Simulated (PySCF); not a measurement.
Compound: C3H6Cl2GeO.
SMILES: `C[C](=O)[GeH2][CH](Cl)Cl`

Torsions of this conformer, `[CH3:1][C:2](=[O:3])[GeH2:4][CH:5]([Cl:6])[Cl:7]`: C1–C2–Ge4–C5 92°, C2–Ge4–C5–Cl6 177°.

The closed-shell ground state was solved at several levels (PySCF, density fitting, gas phase). One conformer (not necessarily the lowest) at the GFN2-xTB geometry, without solvent, vibrations or thermal averaging. Relativistic effects, spin–orbit coupling among them, are left out although an element past zinc is present.

```tsv
level	basis functions	total energy (Eh)	HOMO (eV)	LUMO (eV)	gap (eV)	dipole (D)
wB97X-D/def2-SVPD	223	-3189.8608	-9.00	0.27	9.27	1.91
PBE0/def2-SVPD	223	-3189.0828	-7.17	-1.57	5.60	1.87
```

(1) What might PBE0/pcSseg-1 (187 basis functions) give for the same quantities?

(2) Over all these levels, which gives the widest orbital gap and which the narrowest?

(3) How far do the dipole and the HOMO energy spread over the levels?

Results:

(1) Total energy -3189.4674 Eh, HOMO -7.13 eV, LUMO -1.48 eV, gap 5.65 eV, dipole 1.82 D.

(2) wB97X-D/def2-SVPD (range-separated hybrid) has the widest, 9.27 eV, and PBE0/def2-SVPD (global hybrid, 25 % exact exchange) the narrowest, 5.60 eV. The two share the basis. From the narrowest to the widest the HOMO moves by -1.83 eV and the LUMO by +1.84 eV.

(3) The dipole runs from 1.82 to 1.91 D (mean 1.86 D) and the HOMO from -9.00 to -7.13 eV.

The pairwise dispersion term of wB97X-D wasn't added to the energies; at a given geometry it leaves orbitals and properties as they are.

Wall time of the runs with 13 atoms in the input: PBE0/pcSseg-1 NMR shielding, 49 s on one thread of Intel Xeon Platinum 8259CL; TDDFT PBE0/def2-SVPD, 55 s on one thread of Intel Xeon Platinum 8259CL; TDDFT wB97X-D/def2-SVPD, 75 s on one thread of Arm Neoverse V1. Each time covers all that its run computed. The hosts were shared with other jobs, which can slow a run.
